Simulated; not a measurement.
Program: an electronic-structure code. Geometries: PBE0-D4/def2-TZVP. ΔE: electronic, gas phase. CCSD(T)/CBS is the MP2 limit (def2-TZVPP, def2-QZVPP) plus CCSD(T) − MP2 in def2-TZVPP, frozen cores. DFT in def2-TZVPP. Each species was taken in one conformer, which may not be the lowest.

Consider the redistribution: `[AlH2][CH2][SiH2][SiH3]` + `B[NH][AlH2]` → `[AlH2][NH][AlH2]` + `BC[SiH2][SiH3]`.

`[AlH2][CH2][SiH2][SiH3]`:

Z-matrix (Å, degrees):
```
C
Si 1 1.860
Al 1 1.979 2 105.7
H 1 1.094 2 111.0 3 -121.7
H 1 1.095 2 110.2 3 118.5
Si 2 2.345 1 100.1 3 -36.7
H 2 1.488 1 111.6 3 76.9
H 2 1.490 1 117.3 3 -157.4
H 3 1.589 1 120.3 2 130.2
H 3 1.591 1 117.2 2 -62.9
H 6 1.530 2 101.6 1 27.0
H 6 1.485 2 120.1 1 141.7
H 6 1.487 2 115.0 1 -83.7
```

`B[NH][AlH2]`:

Z-matrix (Å, degrees):
```
B
N 1 1.403
H 1 1.201 2 118.6
H 1 1.200 2 120.9 3 180.0
Al 2 1.803 1 124.4 3 -0.0
H 2 1.012 1 115.8 3 -180.0
H 5 1.577 2 118.3 1 0.1
H 5 1.583 2 117.1 1 -179.8
```

`[AlH2][NH][AlH2]`:

Z-matrix (Å, degrees):
```
Al
N 1 1.786
H 1 1.585 2 118.9
H 1 1.582 2 117.7 3 180.0
Al 2 1.786 1 129.5 3 179.9
H 2 1.014 1 115.2 3 -0.1
H 5 1.585 2 118.9 1 179.9
H 5 1.582 2 117.7 1 -0.1
```

`BC[SiH2][SiH3]`:

```xyz
13

B    -0.335    0.650    1.713
C     1.016    0.699    0.996
Si    0.571    0.468   -0.846
Si   -0.882   -1.333   -1.206
H    -0.787   -0.398    2.079
H    -1.000    1.638    1.844
H     1.691   -0.132    1.219
H     1.547    1.653    1.032
H     1.835    0.235   -1.597
H    -0.056    1.712   -1.371
H    -0.329   -2.572   -0.593
H    -1.057   -1.561   -2.666
H    -2.214   -1.059   -0.603
```

CCSD(T)/CBS gives +24.6 kJ/mol.

Problem. Another level gave +34.0 kJ/mol. Which?
A. PBE-D4/def2-TZVPP
B. CAM-B3LYP-D4/def2-TZVPP
C. r2SCAN0-D4/def2-TZVPP
D. BHLYP/def2-TZVPP

Solution. A. PBE-D4 34.0, r2SCAN0-D4 28.0, BHLYP 19.5, CAM-B3LYP-D4 24.0 kJ/mol.

Largest T1 diagnostic among the species: 0.012.

Leaving LDA and LC-ωPBE aside and taking each functional with its dispersion term where it has one, the values, not all of them listed here, spread over 13.4 kJ/mol, from B2PLYP to PBE-D4. LDA lies +12.2 kJ/mol from PBE without D4. In def2-TZVPP, CCSD(T) changes the Hartree–Fock value by +14.2 kJ/mol (the triples alone add +2.4 kJ/mol) and MP2 changes it by +12.7 kJ/mol.

CCSD(T)/CBS has its own doubt, a few kJ/mol and more with outer-core shells, so smaller differences from it don't rank the levels.

Wall-clock times of runs on species here (8 to 13 atoms): LC-wPBE/def2-TZVPP single point (4 runs), 1.6 to 3.5 s each; PBE0-D4/def2-TZVPP single point (4 runs), 1.6 to 3.9 s each; r2SCAN0-D4/def2-TZVPP single point (4 runs), 2.9 to 7 s each; B3LYP-D4/def2-TZVPP single point (4 runs), 2.1 to 7 s each; PBE0-D4/def2-TZVP relaxation (4 runs), 9.5 to 45 s each; PBE0-D4/def2-TZVP vibrational analysis (4 runs), 48 s to 3.1 min each. They ran on 2 to 4 threads of various Arm Neoverse and Intel Xeon processors. The hosts were shared with other jobs. The program was a development build.
